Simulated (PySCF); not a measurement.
Bonds: Cu1-C2 1.840 Å, Cu1-C4 1.920 Å, C2-O3 1.130 Å. C4 carries H5, H6, H7.

[PySCF 2.14.0 with density-fitted response routines: NMR shieldings at B3LYP/pcSseg-1 (pcSseg-2 on Cu)/GIAO; structure optimised with PBE0-D3(BJ)/def2-SVP; averaged over atoms made equivalent by symmetry, fast rotation or ring inversion; one computed conformer; isolated molecule; relativity neglected]

Chemical shifts δ = σref − σ; ¹³C (σref 179.24), ¹H (σref 31.38) against TMS; ¹⁷O (σref 334.04) vs H2O, all at this level.

| atoms | nucleus | count | δ (ppm) |
| --- | --- | --- | --- |
| O3 | ¹⁷O | 1 | 357.8 |
| C4 | ¹³C | 1 | ? |
| C2 | ¹³C | 1 | 163.9 |
| H5/H6/H7 | ¹H | 3 | ? |

Problem. Estimate the values marked ?.

Solution. 
- C4: -14.2 ppm, carbon bonded to Cu, 3 H
- H5/H6/H7: -0.72 ppm, hydrogen on a carbon bonded to Cu

Shifts are as computed, not scaled to solution data. Of 1211 compounds with measured shifts, 218 miss one by over three times the rms of a fit or turn the order of signals round; such compounds aren't used in these exercises. Unscaled 17O shifts of doubly bonded oxygen tend to come out too high, by tens of ppm or more. Experimental scales use liquid or dissolved standards, which lie at an offset from isolated H2O (liquid H2O: subtract about 36 ppm).

The B3LYP/pcSseg-1 Cu:pcSseg-2 NMR shielding run behind this (7 atoms in its input) took 9.5 s (wall time) on one thread (processor not recorded).
